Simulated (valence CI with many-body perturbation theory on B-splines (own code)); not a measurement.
## Forbidden lines of Mt95+

Computed by valence CI with perturbative core correlation (CI+MBPT): four valence electrons over a frozen Dirac-Fock core [Ne], radial functions for each j: 11 s, 11 p, 10 d, 8 f, 5 g, 2 h, with the one-electron correlation potential Σ1 (screened to all orders), the two-electron term Σ2, the three-electron term Σ3, Breit, model QED; selected single and double excitations, second order for the rest, scaled by the run's own slope (own B-spline code, finite nucleus).

No measured spectrum was set against this ion. As an estimate, large intervals hold to a few tenths of a per cent, small ones and those within an open d or f shell to about a per cent. Among the levels kept, up to 700 cm⁻¹ of a level comes from second order outside the variational space, and about a tenth of that is noise between levels of different J, which matters for small intervals.

Lines 1 to 50 of 56 in falling wavelength, among levels below 73576 × 10³ cm⁻¹, chosen from the decays that carry over 1 % of a level's rate. Wavelengths and rates use the calculated energies. Electric multipoles are in the length gauge with retardation, E1 and E2 with the static RPA response of the core. M1 uses the relativistic operator with retardation. Weak lines are less certain than strong ones. Lines between different terms over intervals too small for the method are left out, as are lines whose strength nearly cancels.

Levels are named by their leading jj configuration (3d3/2^4 stands for four electrons in 3d with j = 3/2), which in mixed levels can hold well under half, so a name can repeat and another be missing. Letters in brackets count levels of one name in rising energy.

| λ vac (nm) | Upper | Lower | Type | A (s⁻¹) | Branch % |
| --- | --- | --- | --- | --- | --- |
| 0.4985 | (3s 3p1/2 3p3/2 3d5/2) J=4 [a] | (3s 3p1/2^2 3d5/2) J=3 | M1 | 7.12e+10 | 10.9 |
| 0.4933 | (3s 3p1/2 3p3/2 3d3/2) J=3 [a] | (3s 3p1/2^2 3d3/2) J=2 | M1 | 3.76e+10 | 1.0 |
| 0.4932 | (3s 3p1/2 3p3/2 3d3/2) J=0 | (3s 3p1/2^2 3d3/2) J=1 | M1 | 7.35e+10 | 9.2 |
| 0.4926 | (3s 3p1/2 3p3/2 3d3/2) J=1 [a] | (3s 3p1/2^2 3d3/2) J=1 | M1 | 6.90e+10 | 2.2 |
| 0.4913 | (3s 3p1/2 3p3/2 3d5/2) J=5 | (3s 3p1/2^2 3d5/2) J=3 | E2 | 1.03e+10 | 16.3 |
| 0.4893 | (3s 3p1/2 3p3/2 3d5/2) J=1 [a] | (3s 3p1/2^2 3d5/2) J=2 | M1 | 6.56e+10 | 1.3 |
| 0.4888 | (3s 3p1/2 3p3/2 3d5/2) J=3 [a] | (3s 3p1/2^2 3d5/2) J=3 | M1 | 4.74e+10 | 1.1 |
| 0.4880 | (3s^2 3p3/2 3d5/2) J=4 | (3s^2 3p1/2 3d5/2) J=3 | M1 | 6.75e+10 | 46.7 |
| 0.4880 | (3s^2 3p3/2 3d5/2) J=4 | (3s^2 3p1/2 3d5/2) J=3 | E2 | 4.36e+09 | 3.0 |
| 0.4878 | (3s 3p1/2 3p3/2 3d3/2) J=4 | (3s 3p1/2^2 3d3/2) J=2 | E2 | 1.14e+10 | 4.0 |
| 0.4871 | (3s^2 3p3/2 3d5/2) J=4 | (3s^2 3p1/2 3d5/2) J=2 | E2 | 8.15e+09 | 5.6 |
| 0.4857 | (3s^2 3p1/2 3p3/2) J=1 | (3s^2 3p1/2^2) J=0 | M1 | 8.89e+10 | 100.0 |
| 0.4837 | (3s^2 3p3/2 3d5/2) J=2 | (3s^2 3p1/2 3d5/2) J=2 | M1 | 5.25e+10 | 2.4 |
| 0.4833 | (3s^2 3p1/2 3p3/2) J=2 | (3s^2 3p1/2^2) J=0 | E2 | 1.07e+10 | 100.0 |
| 0.4825 | (3s^2 3p3/2^2) J=2 | (3s^2 3p1/2 3p3/2) J=2 | M1 | 6.76e+10 | 18.8 |
| 0.4825 | (3s^2 3p3/2^2) J=2 | (3s^2 3p1/2 3p3/2) J=2 | E2 | 1.89e+10 | 5.2 |
| 0.4801 | (3s^2 3p3/2^2) J=2 | (3s^2 3p1/2 3p3/2) J=1 | M1 | 6.76e+10 | 18.8 |
| 0.4801 | (3s^2 3p3/2^2) J=2 | (3s^2 3p1/2 3p3/2) J=1 | E2 | 8.17e+09 | 2.3 |
| 0.4763 | (3s^2 3p3/2^2) J=0 | (3s^2 3p1/2 3p3/2) J=2 | E2 | 2.83e+10 | 9.6 |
| 0.4746 | (3s^2 3p3/2 3d5/2) J=1 | (3s^2 3p1/2 3d5/2) J=2 | M1 | 6.86e+10 | 1.9 |
| 0.4740 | (3s^2 3p3/2^2) J=0 | (3s^2 3p1/2 3p3/2) J=1 | M1 | 1.39e+11 | 47.5 |
| 0.3833 | (3s 3p1/2 3p3/2 3d3/2) J=4 | (3s^2 3p1/2 3p3/2) J=2 | E2 | 2.42e+10 | 8.5 |
| 0.3819 | (3s 3p1/2 3d3/2 3d5/2) J=5 | (3s^2 3p1/2 3d5/2) J=3 | E2 | 2.89e+10 | 1.1 |
| 0.3816 | (3s 3p1/2 3d3/2^2) J=3 | (3s^2 3p1/2 3d3/2) J=2 | E2 | 3.95e+10 | 3.2 |
| 0.3805 | (3s 3p1/2^2 3d3/2) J=2 | (3s^2 3p1/2^2) J=0 | E2 | 3.03e+10 | 17.6 |
| 0.3795 | (3p1/2^2 3d3/2^2) J=2 | (3s 3p1/2^2 3d3/2) J=2 | E2 | 5.84e+10 | 8.8 |
| 0.3780 | (3p1/2^2 3d3/2^2) J=2 | (3s 3p1/2^2 3d3/2) J=1 | E2 | 2.67e+10 | 4.0 |
| 0.3766 | (3p1/2^2 3d3/2 3d5/2) J=2 | (3s 3p1/2^2 3d5/2) J=3 | E2 | 3.45e+10 | 1.2 |
| 0.3754 | (3p1/2^2 3d3/2 3d5/2) J=1 | (3s 3p1/2^2 3d5/2) J=3 | E2 | 4.13e+10 | 1.3 |
| 0.3744 | (3p1/2^2 3d3/2^2) J=0 | (3s 3p1/2^2 3d3/2) J=2 | E2 | 8.97e+10 | 15.0 |
| 0.3314 | (3s 3p1/2 3d5/2^2) J=2 [a] | (3s^2 3p1/2 3d5/2) J=2 | E2 | 6.30e+10 | 1.1 |
| 0.3298 | (3s 3p1/2 3p3/2 3d5/2) J=1 [a] | (3s^2 3p1/2 3p3/2) J=1 | E2 | 8.19e+10 | 1.7 |
| 0.3295 | (3p1/2^2 3d5/2^2) J=4 | (3s 3p1/2^2 3d5/2) J=2 | E2 | 5.78e+10 | 1.2 |
| 0.3291 | (3s 3p1/2 3d3/2 3d5/2) J=3 [b] | (3s^2 3p1/2 3d3/2) J=2 | E2 | 8.67e+10 | 1.1 |
| 0.3291 | (3s 3p1/2 3d5/2^2) J=4 [b] | (3s^2 3p1/2 3d5/2) J=3 | E2 | 1.62e+11 | 2.9 |
| 0.3290 | (3p1/2^2 3d3/2 3d5/2) J=3 | (3s 3p1/2^2 3d3/2) J=2 | E2 | 5.31e+10 | 1.9 |
| 0.3286 | (3s 3p1/2 3d3/2 3d5/2) J=4 [c] | (3s^2 3p1/2 3d3/2) J=2 | E2 | 9.74e+10 | 1.0 |
| 0.3284 | (3s 3p1/2 3d5/2^2) J=3 [b] | (3s^2 3p1/2 3d5/2) J=2 | E2 | 1.40e+11 | 1.8 |
| 0.3282 | (3s 3p1/2^2 3d5/2) J=2 | (3s^2 3p1/2^2) J=0 | E2 | 1.08e+11 | 4.0 |
| 0.3281 | (3s 3p1/2 3d5/2^2) J=2 [b] | (3s^2 3p1/2 3d5/2) J=3 | E2 | 1.28e+11 | 1.8 |
| 0.3281 | (3s 3p1/2 3d3/2 3d5/2) J=2 [b] | (3s^2 3p1/2 3d3/2) J=2 | E2 | 8.96e+10 | 1.3 |
| 0.3279 | (3p1/2^2 3d5/2^2) J=2 | (3s 3p1/2^2 3d5/2) J=2 | E2 | 1.37e+11 | 2.5 |
| 0.3279 | (3p1/2^2 3d3/2 3d5/2) J=3 | (3s 3p1/2^2 3d3/2) J=1 | E2 | 3.40e+10 | 1.2 |
| 0.3275 | (3s 3p1/2 3d5/2^2) J=1 [a] | (3s^2 3p1/2 3d5/2) J=2 | E2 | 1.19e+11 | 1.6 |
| 0.3273 | (3p1/2^2 3d5/2^2) J=4 | (3s 3p1/2^2 3d5/2) J=3 | E2 | 1.11e+11 | 2.2 |
| 0.3273 | (3s 3p1/2 3d5/2^2) J=0 | (3s^2 3p1/2 3d5/2) J=2 | E2 | 9.40e+10 | 1.5 |
| 0.3272 | (3s 3p1/2 3d3/2 3d5/2) J=1 [b] | (3s^2 3p1/2 3d3/2) J=2 | E2 | 1.00e+11 | 1.8 |
| 0.3271 | (3p1/2^2 3d3/2 3d5/2) J=4 | (3s 3p1/2^2 3d3/2) J=2 | E2 | 8.01e+10 | 2.7 |
| 0.3267 | (3s 3p1/2 3d3/2 3d5/2) J=0 | (3s^2 3p1/2 3d3/2) J=2 | E2 | 1.10e+11 | 2.1 |
| 0.3266 | (3s 3p1/2 3p3/2 3d5/2) J=0 | (3s^2 3p1/2 3p3/2) J=2 | E2 | 1.07e+11 | 1.2 |

The calculation behind this took 3.5 min on one thread of Arm Neoverse N1. The host was shared with other jobs.
